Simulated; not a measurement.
A set of 12 reactions (hydrolysis), with CCSD(T)/CBS values in kJ/mol:

```tsv
reaction	ΔE
`[AsH2]C[TeH]` + H₂O → `OC[AsH2]` + H₂Te	73.2
`[NH2][GaH][AsH2]` + H₂O → `[NH2][GaH][OH]` + `[AsH3]`	5.5
`F[SiH2]N[SiH2]F` + H₂O → `O[SiH2]N[SiH2]F` + H–F	43.2
`C=[CH][Al]([CH3])[OH]` + H₂O → `C=[CH][Al]([OH])[OH]` + CH₄	-140.4
`BO[SiH2][SiH2]O` + H₂O → `O[SiH2][SiH2]O` + `BO`	-1.9
`[OH][Ge][N]([SiH3])[SiH3]` + H₂O → `[OH][Ge][OH]` + `[SiH3]N[SiH3]`	-8.1
`C[O][W]([Cl])([Cl])([Cl])([Cl])[O]C` + H₂O → `C[O][W]([OH])([Cl])([Cl])([Cl])[O]C` + HCl	11.3
`O=C[SiH2][SnH2][OH]` + H₂O → `O[SiH2][SnH2][OH]` + `C=O`	-81.7
`C#[C][Zr]([OH])([OH])[C]#C` + H₂O → `C#[C][Zr]([OH])([OH])[OH]` + `C#C`	-97.8
`N=C(O)CN` + H₂O → `N=C(O)CO` + NH₃	18.2
`Cl[SiH2]C#[C][GeH3]` + H₂O → `O[SiH2]C#[C][GeH3]` + HCl	5.2
`CO[SiH2]CCl` + H₂O → `O[SiH2]CCl` + CH₃OH	2.3
```

Gas-phase electronic energies from the program, PBE0-D4/def2-TZVP geometries. CCSD(T)/CBS is the MP2 limit (def2-TZVPP, def2-QZVPP) plus CCSD(T) − MP2 in def2-TZVPP, frozen cores. This one scheme is used for every species. DFT in def2-TZVPP. B3LYP here is the variant with VWN-RPA as its local correlation; programs differ in this. def2 core potentials past Kr. For As, Ga, Ge, Sn, Te, W, Zr outer-core shells are correlated without core-valence functions, which leaves a few kJ/mol of doubt a bond. Scalar relativity is left out up to krypton. Each species was taken in one conformer, which may not be the lowest.

Question: Give the mean, mean absolute and largest difference (level minus CCSD(T)/CBS, kJ/mol) for: r2SCAN-D4, B3LYP-D4, B2PLYP, PBE0, B3LYP, HF/def2-TZVPP, SCS-MP2/def2-TZVPP, CCSD/def2-TZVPP, CCSD(T)/def2-TZVPP, HF/def2-QZVPP, MP2/def2-QZVPP, SCS-MP2/def2-QZVPP, HF/CBS(def2), CCSD/CBS(def2). (An estimate is asked.)

Answer: Computed: 
```csv
level,mean,mean absolute,largest
r2SCAN-D4,-5.0,5.2,-20.0
B3LYP-D4,-4.5,4.7,-18.5
B2PLYP,-6.8,7.1,-16.3
PBE0,-3.7,5.3,-20.7
B3LYP,-9.7,10.4,-27.6
HF/def2-TZVPP,-13.8,15.2,-31.5
SCS-MP2/def2-TZVPP,-3.7,4.5,-11.1
CCSD/def2-TZVPP,-5.1,5.2,-13.3
CCSD(T)/def2-TZVPP,-2.9,3.6,-10.1
HF/def2-QZVPP,-13.6,15.5,-31.6
MP2/def2-QZVPP,1.9,3.8,14.8
SCS-MP2/def2-QZVPP,-2.1,3.6,-10.4
HF/CBS(def2),-13.5,15.5,-31.6
CCSD/CBS(def2),-2.2,2.5,-6.1
```

The largest T1 diagnostic in the set is 0.022, for `C[O][W]([Cl])([Cl])([Cl])([Cl])[O]C` (customary mark 0.02).

CCSD(T)/CBS is a level of theory with its own doubt, and the functionals carry their triple-zeta basis error, so these figures describe this set and don't rank the functionals.

Wall-clock times of runs on species here (2 to 16 atoms): PBE0-D4/def2-TZVPP single point (36 runs), 0.15 to 6 s each on 2 to 4 threads, plus one NVIDIA H100 GPU for 2 of the runs; r2SCAN-D4/def2-TZVPP single point (36 runs), 0.45 to 8 s each on 2 to 4 threads, plus one NVIDIA H100 GPU for 2 of the runs; PBE0-D4/def2-TZVP relaxation (36 runs), 0.65 to 98 s each on 2 to 4 threads, plus one NVIDIA H100 GPU for 2 of the runs; PBE0-D4/def2-TZVP vibrational analysis (33 runs), 0.8 s to 4.2 min each on 2 to 4 threads, plus one NVIDIA H100 GPU for 2 of the runs. They ran on various AMD EPYC, Arm Neoverse and Intel Xeon processors (where recorded). Some hosts and some GPUs were shared with other jobs. The program was a development build.
